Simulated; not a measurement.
```yaml
crystal:
  periodic: [false, false, false]
  atoms:
    - {symbol: Si, position_ang: [-2.348651, -1.351293, -2.648493]}
    - {symbol: C, position_ang: [-2.306291, -1.329992, -0.744899]}
    - {symbol: Si, position_ang: [0.835155, -3.128380, -0.134235]}
    - {symbol: C, position_ang: [0.779334, -3.127668, 1.768499]}
    - {symbol: Si, position_ang: [0.762184, -1.357174, -2.679110]}
    - {symbol: C, position_ang: [-0.794290, -0.454932, -3.286610]}
    - {symbol: C, position_ang: [0.792815, -1.336787, -0.775469]}
    - {symbol: Si, position_ang: [-0.760245, -0.438653, -0.110639]}
    - {symbol: Si, position_ang: [0.798496, -1.355860, 2.439226]}
    - {symbol: C, position_ang: [-0.723415, -0.419417, 1.802020]}
    - {symbol: Si, position_ang: [-0.794935, 1.343227, -2.676499]}
    - {symbol: C, position_ang: [-0.761020, 1.356425, -0.772860]}
    - {symbol: Si, position_ang: [-2.290426, 2.288756, -0.129158]}
    - {symbol: Si, position_ang: [-0.772398, 1.365914, 2.441828]}
    - {symbol: C, position_ang: [-2.316914, 2.236170, 1.773481]}
    - {symbol: Si, position_ang: [2.347423, -0.438442, -0.124712]}
    - {symbol: C, position_ang: [2.325656, -0.428325, 1.792351]}
    - {symbol: C, position_ang: [2.328502, 1.344226, -0.762936]}
    - {symbol: Si, position_ang: [0.795167, 2.251847, -0.121969]}
    - {symbol: Si, position_ang: [2.329193, 1.341671, 2.476958]}
    - {symbol: C, position_ang: [0.794263, 2.225180, 1.795056]}
    - {symbol: H, position_ang: [-2.361606, -2.768400, -3.162467]}
    - {symbol: H, position_ang: [-3.581583, -0.649828, -3.158773]}
    - {symbol: H, position_ang: [-2.317214, -2.368773, -0.352864]}
    - {symbol: H, position_ang: [-3.210750, -0.820932, -0.350315]}
    - {symbol: H, position_ang: [-0.330952, -3.902471, -0.697811]}
    - {symbol: H, position_ang: [2.098232, -3.791245, -0.623700]}
    - {symbol: H, position_ang: [-0.138503, -3.641519, 2.125853]}
    - {symbol: H, position_ang: [1.644940, -3.691398, 2.176505]}
    - {symbol: H, position_ang: [0.754283, -2.782510, -3.178306]}
    - {symbol: H, position_ang: [1.997639, -0.698625, -3.245493]}
    - {symbol: H, position_ang: [-0.800279, -0.457335, -4.399254]}
    - {symbol: H, position_ang: [0.806556, -1.371955, 3.949059]}
    - {symbol: H, position_ang: [-1.635067, -0.945864, 2.164652]}
    - {symbol: H, position_ang: [-2.032584, 2.051372, -3.174056]}
    - {symbol: H, position_ang: [0.393773, 2.083285, -3.242295]}
    - {symbol: H, position_ang: [-3.544590, 1.668140, -0.693554]}
    - {symbol: H, position_ang: [-2.231897, 3.715056, -0.615564]}
    - {symbol: H, position_ang: [-0.781141, 1.378853, 3.951683]}
    - {symbol: H, position_ang: [-3.220436, 1.697039, 2.130101]}
    - {symbol: H, position_ang: [-2.372683, 3.266814, 2.183583]}
    - {symbol: H, position_ang: [3.575218, -1.174566, -0.602346]}
    - {symbol: H, position_ang: [3.235425, -0.951934, 2.161135]}
    - {symbol: H, position_ang: [2.337420, 1.350595, -1.873093]}
    - {symbol: H, position_ang: [3.246272, 1.873374, -0.427418]}
    - {symbol: H, position_ang: [0.772093, 3.683906, -0.597528]}
    - {symbol: H, position_ang: [2.290954, 1.318016, 3.985755]}
    - {symbol: H, position_ang: [3.590472, 2.070063, 2.079350]}
    - {symbol: H, position_ang: [0.796394, 3.274340, 2.165342]}
basis:
  gaussian: {orbitals: def2-SVP, fitting: {mean_field: def2-universal-jkfit}}
hamiltonian: {xc: {name: PBE}}
output: {forces: true}
```

```sh
$ dft run in.yaml --threads 2 --pin off --events-out ev --progress --plain --max-ram 32768MiB --backend cuda --devices 0, --max-vram 18GiB
```

It prints (some lines left out):

```
Functional definition: PBE
  name "PBE"
  cite "Perdew, Burke & Ernzerhof, Phys. Rev. Lett. 77, 3865 (1996) doi:10.1103/PhysRevLett.77.3865"
  parent pbe
  parameter kappa = 0.804
  parameter beta = 0.06672455060314922
  exchange = pbe_x(kappa = kappa, mu = beta*pi^2/3)
  correlation = pbe_c(beta = beta)
2662 factors; integrals over basis functions are off by at most 3.0e-1 eV
mean field evaluation 1: about -97337.5183 eV, gradient 1.5e2 eV
mean field evaluation 2: about -97214.1849 eV, gradient 2.5e2 eV
mean field evaluation 4: about -97391.6614 eV, gradient 2.1e1 eV
mean field evaluation 8: about -97392.8162 eV, gradient 7.7e-1 eV
mean field evaluation 16: about -97392.8061 eV, gradient 8.7e-4 eV
mean field -97392.80606337 eV, -3579.1196076140 hartree, gradient 4.5e-5 eV, S^2 0.000000; 0 other end points of the search recorded, 0 dependent functions left out
the calculation of the forces begins
reference -97392.80613643 eV, -3579.1196102988 hartree; 121, 121 occupied and 357, 357 virtual orbitals, 2662 factors
Total energy: -97392.80613643 eV, -3579.1196102988 hartree
Atom 0 force    -0.049099    -0.028340    -0.051814 eV/Å
Atom 1 force    -0.062067    -0.035700    -0.002643 eV/Å
Atom 2 force     0.025189    -0.072055    -0.005561 eV/Å
Atom 3 force     0.001969    -0.049578     0.025997 eV/Å
Atom 4 force     0.024469    -0.038132    -0.062528 eV/Å
Atom 5 force    -0.010106    -0.005722    -0.054092 eV/Å
Atom 6 force     0.023408    -0.037404    -0.017755 eV/Å
Atom 7 force    -0.031210    -0.017886    -0.000018 eV/Å
Atom 8 force     0.017279    -0.043818     0.061861 eV/Å
Atom 9 force    -0.036494    -0.021003     0.038884 eV/Å
Atom 10 force    -0.020725     0.040195    -0.062482 eV/Å
Atom 11 force    -0.020606     0.038996    -0.017661 eV/Å
Atom 12 force    -0.049834     0.057948    -0.005232 eV/Å
Atom 13 force    -0.029053     0.036876     0.062030 eV/Å
Atom 14 force    -0.042004     0.026611     0.026147 eV/Å
Atom 15 force     0.072706    -0.018630    -0.011926 eV/Å
Atom 16 force     0.048835    -0.008127     0.031433 eV/Å
Atom 17 force     0.055751     0.032191    -0.023517 eV/Å
Atom 18 force     0.020280     0.072355    -0.011734 eV/Å
Atom 19 force     0.048540     0.028022     0.050562 eV/Å
Atom 20 force     0.017671     0.046252     0.031095 eV/Å
Atom 21 force    -0.010469    -0.007145    -0.006732 eV/Å
Atom 22 force    -0.011370    -0.005706    -0.006861 eV/Å
Atom 23 force    -0.013884    -0.001734    -0.002124 eV/Å
Atom 24 force    -0.008408    -0.011173    -0.002290 eV/Å
Atom 25 force     0.002021    -0.018869     0.000484 eV/Å
Atom 26 force     0.005652    -0.013903    -0.000922 eV/Å
Atom 27 force     0.000747    -0.008953     0.006143 eV/Å
Atom 28 force    -0.000425    -0.008932     0.003431 eV/Å
Atom 29 force     0.005981    -0.007873    -0.011083 eV/Å
Atom 30 force     0.008344    -0.005251    -0.014478 eV/Å
Atom 31 force    -0.000136    -0.000094    -0.001186 eV/Å
Atom 32 force    -0.000217    -0.006939     0.014212 eV/Å
Atom 33 force    -0.001777    -0.001074     0.010355 eV/Å
Atom 34 force    -0.003901     0.009164    -0.011040 eV/Å
Atom 35 force    -0.000488     0.009943    -0.014408 eV/Å
Atom 36 force    -0.015354     0.011212     0.000508 eV/Å
Atom 37 force    -0.009318     0.011725    -0.001024 eV/Å
Atom 38 force    -0.006132     0.003239     0.014295 eV/Å
Atom 39 force    -0.007214     0.005283     0.006185 eV/Å
Atom 40 force    -0.007905     0.004172     0.003541 eV/Å
Atom 41 force     0.017803    -0.001877    -0.003738 eV/Å
Atom 42 force     0.003356     0.000822     0.004507 eV/Å
Atom 43 force     0.010441     0.005991    -0.002962 eV/Å
Atom 44 force     0.005529     0.003211    -0.005490 eV/Å
Atom 45 force     0.007120     0.016402    -0.003745 eV/Å
Atom 46 force     0.008756     0.005010     0.010236 eV/Å
Atom 47 force     0.013972     0.008000     0.008575 eV/Å
Atom 48 force     0.002374     0.002297     0.004565 eV/Å
Dipole moment:    -0.115461    -0.066895     0.157193 e Å
```

Run time 11 s (2 threads of AMD EPYC 7R13 on a shared host and a share (18 GiB) of an NVIDIA H100 80GB HBM3), peak host memory 1 GiB.
